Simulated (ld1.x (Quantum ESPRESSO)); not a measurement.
**Pseudopotential generation for Th (Z = 90): TM, PBE, non-relativistic.**

thorium (Th), norm-conserving Troullier–Martins (Kleinman–Bylander form), made with ld1.x (Quantum ESPRESSO) 7.5 (PBE, non-relativistic). Core [Xe] 4f14 5d10 6s2, reference 5f0 6p6 6d2 7s1 7p0 (charge +1). Waves: 6p (bound): rc 3.20 bohr; 6d (bound): rc 2.85 bohr; 5f (bound, empty): rc 1.05 bohr; 7s (bound): rc 3.35 bohr. Local part: the s channel. Core correction: Bessel-smoothed model core inside 0.65 bohr.

All-electron outer shells of the reference configuration (PBE, non-relativistic, ld1.x):

| shell | level (eV) | outermost node (bohr) | outermost maximum (bohr) |
| --- | --- | --- | --- |
| 5d | -104.16 | 0.45 | 0.83 |
| 6s | -41.66 | 0.92 | 1.59 |
| 6p | -28.47 | 0.97 | 1.73 |
| 5f | -16.03 | 0.45 | 1.06 |
| 6d | -9.90 | 1.11 | 2.25 |
| 7s | -8.04 | 2.04 | 3.81 |
| 7p | -5.45 | 2.31 | 4.54 |

Question: Estimate the cutoffs (Ry, on a coarse ladder) from which the occupation-weighted sum of valence levels, in a spherical-Bessel basis at the reference potential, stays within 10 and 1 mRy of its value at 400 Ry.

Answer: 10 Ry and 18 Ry. The cutoffs count occupied waves only; the empty 5f level needs 140 Ry at the loose tolerance.

Question: Does the potential have ghost states?

Answer: No extra level below or beside the all-electron valence levels (p, d, f, s tested).

Question: Tests: 5f0 6p6 6d2 7s2 7p0; 5f0 6p6 6d2 7s0 7p0; 5f0 6p6 6d1 7s0 7p0; 5f0 6p6 6d2 7s0 7p1; 5f0 6p5 6d2 7s2 7p0; 5f0 6p6 6d0 7s0 7p0; 5f0 6p6 6d1 7s2 7p0. Which has the largest error in its energy relative to the reference configuration, and how large is it?

Answer: 5f0 6p6 6d2 7s0 7p1, with -612 meV (all-electron minus pseudo) on +2.60 eV.

Run time: the run behind this took 1.8 s of wall time on one thread (processor not recorded).
